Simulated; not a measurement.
Values are calculated unless marked as measured or tabulated.
The nuclear charge of the einsteinium ion Es2+ is varied continuously with 97 electrons held in [Rn] 5f11. Code: a radial shooting solver on a logarithmic mesh with Libxc functionals. Model: Dirac Kohn-Sham, LDA (Slater exchange, Perdew-Wang correlation), spin-unpolarised, spherical densities, point nucleus; open shells fill j = l - 1/2 first. By the Hellmann-Feynman theorem dE/dZ = E(electron-nucleus)/Z, the electronic potential at the nucleus.

Z     E (hartree)  E(electron-nucleus)/Z (hartree)   HOMO  e(HOMO) (eV)  <r> HOMO (bohr)
98.5  -33539.0620                         -897.031  5f7/2       -11.351            1.234
99    -33989.7750                         -905.834  5f7/2       -18.159            1.172
99.5  -34444.9095                         -914.718  5f7/2       -25.644            1.123
100   -34904.5083                         -923.692  5f7/2       -33.711            1.082

The central difference of E at Z = 99 is -905.848 hartree, to compare with the third column; the second derivative is -17.7 hartree.

Time and hardware: 4 timed runs behind this took 0.31 to 0.48 s of wall time each, on one thread (processor not recorded).
